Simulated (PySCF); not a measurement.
Two-component Hartree-Fock for Hs(89+) (hassium, charge +89)

Start: [Ar] 3d1; 3d3/2 filled at m_j = +3/2. Calculated with PySCF 2.14 in an even-tempered Gaussian basis (14 s from 41 bohr⁻², ratio 2.8; 13 p from 53 bohr⁻², ratio 2.8; 8 d from 53 bohr⁻², ratio 2.8; 3 f from 160 bohr⁻², ratio 3): generalised Hartree-Fock with the X2C-1e Hamiltonian and a Gaussian nucleus; one run each with spin-orbit coupling (SO) switched off, then screened by Boettger's factors.

```
spinor shell  electrons  ε, spin-free (eV)  ε, screened SO (eV)  weight of nominal j (screened SO)  rms radius, screened SO (bohr)
       1s1/2          2          -182977.3            -182748.8                              1.000                          0.0116
       2s1/2          2           -43433.8             -43360.9                              1.000                          0.0472
       2p1/2          2           -35537.4             -42384.2                              1.000                          0.0387
       2p3/2          4           -35537.4             -33458.1                              1.000                          0.0503
       3s1/2          2           -16833.9             -16811.9                              1.000                           0.118
       3p1/2          2           -14590.4             -16422.0                              1.000                           0.110
       3p3/2          4           -14590.4             -14007.1                              1.000                           0.131
       3d3/2          1           -13336.8             -13604.5                              1.000                           0.110
```

```csv
quantity,spin-free,screened SO
E (hartree),-31809.18191,-32081.25159
M_J,3/2,3/2
⟨J²⟩,3.750,3.750
⟨L²⟩,6.000,6.362
⟨S²⟩,0.750,1.112
```

Each row is a mean over spinors that exchange with the open shell spreads, by up to 45.466 eV (3p1/2).

Breit and QED terms are absent; they matter most for the inner s and p1/2 levels.

Densities and radii are taken from the X2C orbitals without a picture-change correction, which distorts them close to the nucleus.

Without spin-orbit coupling the j labels of p, d and f shells carry no meaning; the spin-free column gives the mean over the occupied spinors of each nl shell.
